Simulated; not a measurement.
Q: All-electron atom: Am81+ in [Ne] 3s2 3p2. Method: scalar-relativistic Kohn-Sham, BLYP, spin-polarised, spherical densities, finite nucleus; open shells are filled with parallel spins first (spin-orbit coupling, left out, can overturn this in heavy ions); Fermi nuclear charge, rms radius 5.9048 fm; computed with a radial shooting solver on a logarithmic mesh with Libxc functionals. Some entries of the table are withheld. Estimate them.

orbital,occ.,eigenvalue (Ry),<1/r> (bohr^-1)
1s up,1,-9800.821,130.0
1s down,1,-9800.017,130.0
2s up,1,-2303.851,31.00
2s down,1,-2303.244,31.00
2p up,3,-1995.041,25.45
2p down,3,-1994.212,25.45
3s up,1,-929.8393,12.25
3s down,1,-927.0913,12.25
3p up,2,-841.0264,(1)
3p down,0,-838.3087,(2)

A: 
(1) 3p up <1/r> (bohr^-1): 10.69
(2) 3p down <1/r> (bohr^-1): 10.69

Time and hardware: the run behind this took 0.14 s of wall time on one thread (processor not recorded).
